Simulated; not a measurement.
```xyz
12

O    -1.689    0.589   -0.668
C    -1.022    0.640   -1.670
O     0.293    0.607   -1.706
Si    1.190    0.533   -0.240
Si    0.298   -1.049    1.254
O    -1.079   -0.495    1.955
H    -1.456    0.718   -2.676
H     2.549    0.206   -0.735
H     1.190    1.910    0.320
H     0.100   -2.320    0.499
H     1.284   -1.294    2.339
H    -1.658   -0.045    1.329
```

Total charge 0; spin multiplicity 1.

**Question.** List the PBE0/def2-TZVPP orbital energies in eV. (Best estimate.)

**Answer.** The calculation gave: Occupied: -1803.48, -1803.05, -524.25, -523.24, -522.55, -282.40, -145.76, -145.31, -100.47, -100.39, -100.38, -99.99, -99.97, -99.95, -31.48, -29.09, -28.00, -18.88, -15.98, -15.45, -14.49, -14.10, -13.61, -12.40, -11.20, -10.74, -10.56, -10.48, -9.62, -9.04, -8.94, -7.95. Lowest empty: -0.72, -0.49, -0.16, 0.96, 1.52, 1.83, 2.13, 2.33.
